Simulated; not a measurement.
At III, configuration [Xe] 4f14 5d10 6s1.75 6p3 6d0.25 (fractional occupations, a model configuration).

Calculated with a radial shooting solver on a logarithmic mesh with Libxc functionals: scalar-relativistic Kohn-Sham, exchange-only r2SCAN, spin-polarised, spherical densities, finite nucleus; open shells are filled with parallel spins first (spin-orbit coupling, left out, can overturn this in heavy ions); meta-GGA in the generalised Kohn-Sham scheme; Fermi nuclear charge, rms radius 5.5391 fm.

Energy parts (Ry):
part                    energy
total              -45712.5276
kinetic             52201.9356
electron-nucleus  -114411.2672
Hartree             17308.6106
exchange             -811.8066

Orbitals (lengths in bohr, moments of r in powers of bohr):
| orbital | occ. | eigenvalue (Ry) | <r^2> |
|---|---|---|---|
| 1s up | 1 | -7055.358 | 0.0003253 |
| 1s down | 1 | -7055.349 | 0.0003253 |
| 2s up | 1 | -1282.694 | 0.004910 |
| 2s down | 1 | -1282.693 | 0.004910 |
| 2p up | 3 | -1091.265 | 0.004237 |
| 2p down | 3 | -1091.261 | 0.004237 |
| 3s up | 1 | -315.0057 | 0.03146 |
| 3s down | 1 | -315.0028 | 0.03146 |
| 3p up | 3 | -260.4618 | 0.03291 |
| 3p down | 3 | -260.4580 | 0.03291 |
| 3d up | 5 | -207.1701 | 0.02733 |
| 3d down | 5 | -207.1662 | 0.02733 |
| 4s up | 1 | -75.87921 | 0.1487 |
| 4s down | 1 | -75.87106 | 0.1487 |
| 4p up | 3 | -57.93130 | 0.1709 |
| 4p down | 3 | -57.92292 | 0.1709 |
| 4d up | 5 | -37.81030 | 0.1902 |
| 4d down | 5 | -37.80061 | 0.1901 |
| 4f up | 7 | -15.83793 | 0.2073 |
| 4f down | 7 | -15.82699 | 0.2072 |
| 5s up | 1 | -15.38103 | 0.7014 |
| 5s down | 1 | -15.35652 | 0.7023 |
| 5p up | 3 | -10.21607 | 0.9044 |
| 5p down | 3 | -10.19778 | 0.9022 |
| 5d up | 5 | -4.39382 | 1.450 |
| 5d down | 5 | -4.34770 | 1.400 |
| 5f up | 0 | -0.38097 | 24.14 |
| 6s up | 1 | -2.86638 | 4.113 |
| 6s down | 0.75 | -2.55105 | 3.889 |
| 6p up | 3 | -1.81043 | 6.139 |
| 6p down | 0 | -1.43904 | 6.122 |
| 6d up | 0.25 | -0.73936 | 14.58 |
| 7s up | 0 | -0.77569 | 22.19 |

The highest occupied level is 6d up at -10.060 eV. The configuration is held as typed, so some empty levels lie below it. The electron density at the nucleus is 3.805e+06 e/bohr^3 (large components only). The density falls to 0.001 e/bohr^3 at r = 4.14 bohr. The spin density at the nucleus is 84.36 e/bohr^3 (1s -1.98, 2s 1.40, 3s 1.72, 4s 1.41, 5s 7.10, 6s 74.70).

Run on one thread of a shared host, so times are rough (Arm Neoverse V2): 0.26 s of CPU time, 0.26 s wall, 11 iterations on 2338 mesh points.
